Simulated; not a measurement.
A nudged elastic band was laid between two geometries of C3H7BFN (13 atoms, charge 0, multiplicity 1).

Computed with RKS B3LYP-D4/STO-3G.

```
movable images  : 9
climbing image  : yes
spring          : 5.0 eV/Å²
optimiser       : quadratic models (default)
start path      : IDPP
force threshold : 0.05 eV/Å
iteration limit : 39
end points      : relaxed
```

Initial state:

```xyz
13
Properties=species:S:1:pos:R:3
B -1.250 -0.839 -0.074
C 0.111 -0.198 -0.558
C 1.453 -0.851 -0.065
F 0.205 0.150 -1.922
C -0.223 1.079 0.334
N -1.185 1.892 -0.065
H -2.206 -0.758 -0.746
H -1.310 -1.314 0.997
H 1.396 -1.075 1.010
H 2.303 -0.174 -0.247
H 1.632 -1.790 -0.611
H 0.351 1.174 1.281
H -1.256 2.669 0.682
```

Final state:

```xyz
13
Properties=species:S:1:pos:R:3
B -1.331 -0.603 0.349
C -0.008 -0.366 -0.481
C 1.313 -1.061 0.011
F -0.110 -0.444 -1.886
C -0.034 1.148 0.011
N -0.958 1.954 -0.485
H -2.371 -0.562 -0.189
H -1.263 -0.732 1.512
H 1.281 -2.134 -0.232
H 1.419 -0.951 1.100
H 2.192 -0.617 -0.484
H 0.703 1.420 0.798
H -0.814 2.913 -0.008
```

Task: Which bonds break or form, and what moves?

Result: No bond is made or broken. The dihedral F4–C2–C3–H10 goes from 56 to 177°. The two ends are copies of one structure, up to a mirror image or an exchange of like atoms.

Task: What energy profile does the band end with?

Result: It converged. The highest image is number 5 of 0 to 10, 0.090 eV above the ends, which have the same energy within 2 meV. A vibrational analysis at the climbing image gives one clearly imaginary mode, 183i cm⁻¹: a first-order saddle point. Limits of this set-up: minimal basis.

| image | path coordinate (Å) | energy (eV) | dihedral F4–C2–C3–H10 (°) |
| --- | --- | --- | --- |
| 0 | 0.00 | 0.000 | 56 |
| 1 | 0.35 | 0.009 | 68 |
| 2 | 0.70 | 0.032 | 80 |
| 3 | 1.05 | 0.060 | 92 |
| 4 | 1.41 | 0.082 | 104 |
| 5 | 1.76 | 0.090 | 116 |
| 6 | 2.11 | 0.081 | 129 |
| 7 | 2.46 | 0.058 | 141 |
| 8 | 2.81 | 0.031 | 153 |
| 9 | 3.15 | 0.009 | 165 |
| 10 | 3.50 | 0.000 | 177 |

Task: What is the geometry of the highest image?

Result: 
```xyz
13
Properties=species:S:1:pos:R:3
B -1.309 -0.666 0.292
C 0.027 -0.339 -0.487
C 1.375 -1.009 -0.003
F -0.048 -0.355 -1.897
C -0.101 1.147 0.067
N -1.052 1.923 -0.426
H -2.333 -0.651 -0.277
H -1.268 -0.844 1.451
H 1.184 -1.859 0.666
H 2.020 -0.289 0.522
H 1.916 -1.377 -0.889
H 0.587 1.421 0.896
H -0.980 2.863 0.102
```

Task: What are the harmonic wavenumbers there?

Result: 183i, 53, 189, 233, 320, 381, 408, 486, 555, 726, 777, 882, 924, 1047, 1068, 1128, 1168, 1219, 1299, 1352, 1397, 1460, 1555, 1660, 1674, 1681, 2983, 3135, 3305, 3312, 3431, 3479, 3488 cm⁻¹.

The run took 2.7 min on 1 thread of Arm Neoverse V2 (shared host), peak memory 0.1 GiB.
